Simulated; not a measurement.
Reactions of C$_{3}$H$_{6}$AlCl (`C=C[CH2][AlH][Cl]`).

Calculated with an electronic-structure code (gas phase, PBE0-D4/def2-TZVP geometries, no zero-point term in ΔE). CBS: MP2 limit from def2 TZ/QZ plus the TZ coupled-cluster correction, frozen cores. This one scheme is used for every species. Functionals use def2-TZVPP. For Se outer-core shells are correlated without core-valence functions, which leaves a few kJ/mol of doubt a bond. Scalar relativity is left out up to krypton. Each species was taken in one conformer, which may not be the lowest.

| reaction | ωB97X-V (kcal/mol) | B2PLYP (kcal/mol) |
| --- | --- | --- |
| `C=C[CH2][AlH][Cl]` + H₂O → `O[CH2][AlH][Cl]` + `C=C` | 21.1 | 20.3 |
| `C=C[CH2][AlH][Cl]` + H₂O → `[OH][AlH][Cl]` + `C=CC` | -33.1 | -35.9 |
| `C=C[CH2][AlH][Cl]` + `CC(C)(C)C` → `CC(C)(C)[CH2][AlH][Cl]` + `C=CC` | 3.4 | 3.3 |
| `C=C[CH2][AlH][Cl]` + `O[SiH3]` → `C=CCO[SiH3]` + `[AlH2][Cl]` | 21.4 | 21.3 |
| `C=C[CH2][AlH][Cl]` + `OC[SeH]` → `C=C[Se]CO` + `[CH3][AlH][Cl]` | 0.4 | -1.6 |
| `C=C[CH2][AlH][Cl]` + H₂O → `C=CCO` + `[AlH2][Cl]` | 20.7 | 20.4 |
| `C=C[CH2][AlH][Cl]` + `N[SiH2][AlH2]` → `C=CN[SiH2][AlH2]` + `[CH3][AlH][Cl]` | -13.4 | -12.8 |

(1) Give the CCSD(T)/CBS values in the same order. (Estimate.)

Largest T1 diagnostic: 0.016, for `C=CN[SiH2][AlH2]`.

## Answers

(1) The program gave: 23.1, -32.6, 3.1, 23.0, -0.6, 23.3, -11.7 kcal/mol.

Wall times of runs on species here (3 to 19 atoms): PBE0-D4/def2-TZVPP single point (17 runs), 0.2 to 15 s each on 2 to 4 threads, plus one NVIDIA H100 GPU for 2 of the runs; PBE0-D4/def2-TZVP vibrational analysis (14 runs), 0.8 s to 8.1 min each on 2 to 4 threads. They ran on various AMD EPYC, Arm Neoverse and Intel Xeon processors (where recorded). Some hosts and some GPUs were shared, and the program was a development build.
